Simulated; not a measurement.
The cluster Si3C. Total charge 0; triplet. Geometry r2SCAN-D4/def2-TZVP; atoms count from 1.

```xyz
4

Si    0.824   -1.318    0.974
Si   -0.460   -0.700   -0.891
Si    0.301    0.954    0.704
C    -0.665    1.065   -0.787
```

The structure comes from a short search, and lower isomers may exist.

Problem. Estimate the Mulliken populations from the PBE0/def2-TZVP orbitals of the program.

Solution. 
```json
{"atom": "Si1", "charge (e)": "-0.06", "spin (α − β)": "1.10"}
{"atom": "Si2", "charge (e)": "0.14", "spin (α − β)": "-0.06"}
{"atom": "Si3", "charge (e)": "0.14", "spin (α − β)": "-0.06"}
{"atom": "C4", "charge (e)": "-0.21", "spin (α − β)": "1.03"}
```
Mulliken values and Mayer orders depend strongly on the basis.

Problem. Where does the spin sit?

Solution. Summed by element: Si 0.97, C 1.03, of 2 unpaired in all. Largest on single atoms: Si1 1.10, C4 1.03, Si2 -0.06.

Problem. And the Mayer bond orders between bonded heavy atoms (over 0.3)?

Solution. Si1–Si2 0.98 (2.35 Å); Si1–Si3 0.98 (2.35 Å); Si2–Si3 0.89 (2.42 Å); Si2–C4 1.34 (1.78 Å); Si3–C4 1.34 (1.78 Å). Values over 0.3 also appear between atoms too far apart for a bond (Si1–C4 0.36 at 3.32 Å); they arise where an orbital or an unpaired electron spreads over both atoms.
